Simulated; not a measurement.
Reactions of FH7OSi3, SMILES `O[SiH2][SiH2][SiH2]F`.

Isolated molecules relaxed with PBE0-D4/def2-TZVP; ΔE leaves out vibrations. CCSD(T)/CBS adds triple-zeta CCSD(T) − MP2 to the extrapolated MP2 energy (def2 sets, frozen cores). This one scheme is used for every species. For Ga outer-core shells are correlated without core-valence functions, which leaves a few kJ/mol of doubt a bond. Scalar relativity is left out up to krypton. One conformer a species, not always the lowest.

**Question.** Order these by ΔE at CCSD(T)/CBS, lowest first. (Best estimate.)
A. `O[SiH2][SiH2][SiH2]F` + `BC(=C)O` → `BC(=C)O[SiH2]F` + `O[SiH2][SiH3]`
B. `O[SiH2][SiH2][SiH2]F` + `N[SiH2][SiH3]` → `F[SiH2]N[SiH2][SiH3]` + `O[SiH2][SiH3]`
C. `O[SiH2][SiH2][SiH2]F` + `C1=NCC1` → `F[SiH2]C1C=NC1` + `O[SiH2][SiH3]`
D. `O[SiH2][SiH2][SiH2]F` + `CO[SiH2]S` → `CO[SiH2]S[SiH2]F` + `O[SiH2][SiH3]`
E. `O[SiH2][SiH2][SiH2]F` + `CO[SiH](O)O` → `CO[SiH](O)O[SiH2]O` + `F[SiH2][SiH3]`
F. `O[SiH2][SiH2][SiH2]F` + `[CH3][Ga]1[CH2][S]1` → `C[SiH2][SiH2][SiH2]F` + `[OH][Ga]1[CH2][S]1`

**Answer.** E (-1.39 eV), A (-1.02 eV), B (-0.85 eV), D (-0.75 eV), C (-0.03 eV), F (+0.51 eV).

Largest T1 diagnostic: 0.015, for `[OH][Ga]1[CH2][S]1`.

Wall times of runs on species here: PBE0-D4/def2-TZVP vibrational analysis (8 runs), 40 s to 6.5 min each. They ran on 2 to 4 threads of various AMD EPYC, Arm Neoverse and Intel Xeon processors (where recorded), plus one NVIDIA H100 GPU for one of the runs. Some shared hosts and GPUs; development build.
